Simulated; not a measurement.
Consider the ligand exchange at a B–O bond: `CBO[SiH](N)F` + `NCF` → `CBNCF` + `N[SiH](O)F`.

Isolated molecules relaxed with PBE0-D4/def2-TZVP; ΔE leaves out vibrations. CCSD(T)/CBS adds triple-zeta CCSD(T) − MP2 to the extrapolated MP2 energy (def2 sets, frozen cores). This one scheme is used for every species. Functionals use def2-TZVPP. B3LYP here is the variant with VWN-RPA as its local correlation; programs differ in this. Each species was taken in one conformer, which may not be the lowest.

| level | ΔE (eV) |
| --- | --- |
| B3LYP | 0.08 |
| SCS-MP2/def2-TZVPP | 0.05 |

(1) What does CCSD(T)/CBS give? (Estimate.)

Largest T1 diagnostic among the species: 0.012.

Results:

(1) The program gave: +0.04 eV. The listed levels differ from it by 0.04, 0.01 eV.

In def2-TZVPP, CCSD(T) changes the Hartree–Fock value by −0.13 eV (the triples alone add −0.01 eV) and MP2 changes it by −0.15 eV.

CCSD(T)/CBS has its own doubt, a few kJ/mol and more with outer-core shells, so smaller differences from it don't rank the levels.

Wall-clock times of runs on species here: PBE0-D4/def2-TZVP vibrational analysis (2 runs), 32 to 80 s each. They ran on 2 threads of AMD EPYC 7R13 or Arm Neoverse V2. Shared hosts; development build.
